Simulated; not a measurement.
C2H5GeN can be A, `[GeH3][N]1C=C1`, or B, `[CH3][GeH]1[CH]=[N]1`.

Gas-phase electronic energies from the program, PBE0-D4/def2-TZVP geometries. CCSD(T)/CBS is the MP2 limit (def2-TZVPP, def2-QZVPP) plus CCSD(T) − MP2 in def2-TZVPP, frozen cores. Functionals use def2-TZVPP. B3LYP here is the variant with VWN-RPA as its local correlation; programs differ in this. For Ge outer-core shells are correlated without core-valence functions, which leaves a few kJ/mol of doubt a bond. Scalar relativity is left out up to krypton.

**Question.** Which is lower in electronic energy at CCSD(T)/CBS, and by how much? (Best estimate.)

**Answer.** Computed: B, by 53.1 kcal/mol.

**Question.** Give E(B) − E(A) in kcal/mol with B3LYP-D4, ωB97M-V, B2PLYP, LDA (SPW92), HF/def2-TZVPP, CCSD(T)/def2-SVP, MP2/def2-TZVPP. (Best estimate.)

**Answer.** The program gave: B3LYP-D4 -51.4, ωB97M-V -51.2, B2PLYP -52.9, LDA (SPW92) -50.3, HF/def2-TZVPP -49.2, CCSD(T)/def2-SVP -51.4, MP2/def2-TZVPP -53.9. None reverses the order clearly.

**Question.** Does the order hold for the free energy at 298.15 K (harmonic terms from PBE0-D4)? (Estimate.)

**Answer.** The calculation gave: Yes: G(B) − G(A) = -49.2 kcal/mol.

Largest T1 diagnostic: 0.015.

In def2-TZVPP, CCSD(T) changes the Hartree–Fock value by −4.0 kcal/mol (the triples alone add −0.9 kcal/mol) and MP2 changes it by −4.8 kcal/mol. At CCSD(T), def2-SVP lies +1.7 kcal/mol from the extrapolated value and def2-TZVPP −0.0 kcal/mol.

Wall-clock times of runs on species here (9 atoms): PBE0-D4/def2-TZVPP single point (2 runs), 3.1 to 3.2 s each; B97M-V/def2-TZVPP single point (2 runs), 9.5 to 10 s each; MP2/def2-QZVPP single point (2 runs), 24 to 27 s each; PBE0-D4/def2-TZVP vibrational analysis (2 runs), 2.4 to 2.5 min each. They ran on 2 threads of Arm Neoverse V2 or Intel Xeon Platinum 8375C. The hosts were shared with other jobs. The program was a development build.
